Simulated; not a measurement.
The numbers below are computed, except where a source is named.
Effect of the nuclear size on neutral meitnerium, [Rn] 5f14 6d7 7s2. Level of theory: Dirac Kohn-Sham, BLYP, spin-unpolarised, spherical densities, finite nucleus; open shells fill j = l - 1/2 first; Fermi nuclear charge, rms radius 6.02 fm (a radial shooting solver on a logarithmic mesh with Libxc functionals). The rms radius is varied about that value; shifts are against it.

rms radius (fm),total energy shift (eV),density at nucleus (e/bohr^3),1s1/2 shift (meV),2s1/2 shift (meV),6s1/2 shift (meV),6p1/2 shift (meV),7s1/2 shift (meV),6d5/2 shift (meV),7p1/2 (empty) shift (meV)
5.3996,-385,2.939e+07,-139000,-28600,-130,-13.0,-11.9,5.24,0.827
5.6885,-207,2.809e+07,-74700,-15300,-69.5,-6.96,-6.39,2.81,0.442
6.0196,0,2.675e+07,0.000,0.000,0.000,0.000,0.000,0.000,0.000
6.4229,254,2.53e+07,91800,18800,85.2,8.59,7.84,-3.45,-0.542
7.055,656,2.332e+07,237000,48600,220,22.3,20.2,-8.93,-1.40

Slopes of the eigenvalues against <r^2> in GHz/fm^2, as finite differences over the two radii next to the reference (eigenvalue slopes, not the field-shift constants of lines): 1s1/2 4520000, 2s1/2 929000, 6s1/2 4210, 6p1/2 423, 7s1/2 387, 6d5/2 -170, 7p1/2 (empty) -26.8.

Cost: 5 timed runs behind this took 0.16 to 0.17 s of wall time each (median 0.16 s), on one thread (processor not recorded).
